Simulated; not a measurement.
Mc0.9+, configuration [Rn] 5f14 6d10 7s1.1 7p3 (fractional occupations, a model configuration). Calculated with a radial shooting solver on a logarithmic mesh with Libxc functionals: Dirac Kohn-Sham, LDA (Slater exchange, Perdew-Wang correlation), spin-unpolarised, spherical densities, finite nucleus; open shells fill j = l - 1/2 first; Fermi nuclear charge, rms radius 6.1 fm (estimated from 0.836 A^(1/3) + 0.57 fm).

Normalised radial functions P(r) = r R(r) (large component), r in bohr:

| r | 7p1/2 | 7p3/2 |
|---|---|---|
| 0.002164 | 0.0342 | 0.0043 |
| 0.003497 | 0.0482 | 0.0094 |
| 0.005652 | 0.0672 | 0.0197 |
| 0.009134 | 0.0882 | 0.0378 |
| 0.01476 | 0.0978 | 0.0621 |
| 0.02386 | 0.0650 | 0.0756 |
| 0.03855 | -0.0366 | 0.0374 |
| 0.0623 | -0.1311 | -0.0640 |
| 0.1007 | -0.0132 | -0.0839 |
| 0.1627 | 0.1790 | 0.0955 |
| 0.263 | -0.0963 | 0.0539 |
| 0.425 | -0.1617 | -0.1922 |
| 0.6868 | 0.3530 | 0.1414 |
| 1.11 | -0.0414 | 0.2204 |
| 1.794 | -0.7108 | -0.3708 |
| 2.899 | -0.5712 | -0.6346 |
| 4.685 | -0.1617 | -0.3437 |
| 7.571 | -0.0125 | -0.0614 |

7p1/2: eigenvalue -15.129 eV, 5 radial nodes at r = 0.0334, 0.103, 0.236, 0.492, 1.08 bohr, <r> = 2.41 bohr, 90 % of the charge inside 3.53 bohr. 7p3/2: eigenvalue -9.059 eV, 5 radial nodes at r = 0.0469, 0.130, 0.286, 0.595, 1.36 bohr, <r> = 3.22 bohr, 90 % of the charge inside 4.73 bohr.

The run behind this took 0.2 s of wall time on one thread (processor not recorded).
